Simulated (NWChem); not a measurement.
```csv
,SMILES,formula,geometry optimised at
A,C([O][GeH2][OH])#N,CH3GeNO2,PBE0/def2-SVP
B,[ZnH][I],ZnHI,PBE0/def2-SVP
C,C(C(=C)F)=C,C4H5F,PBE0/def2-SVP
D,C1C=NB(N=1)O,C2H3BN2O,PBE0/def2-SVP
```

### Question
Rank by static isotropic polarisability, lowest first, as NWChem gives it at B3LYP/def2-SVPD; def2 core potentials past Kr. Flexible species stand in one conformer each, which need not be the lowest.

### Answer
D (50.1 bohr³), A (52.7 bohr³), C (55.6 bohr³), B (63.4 bohr³)
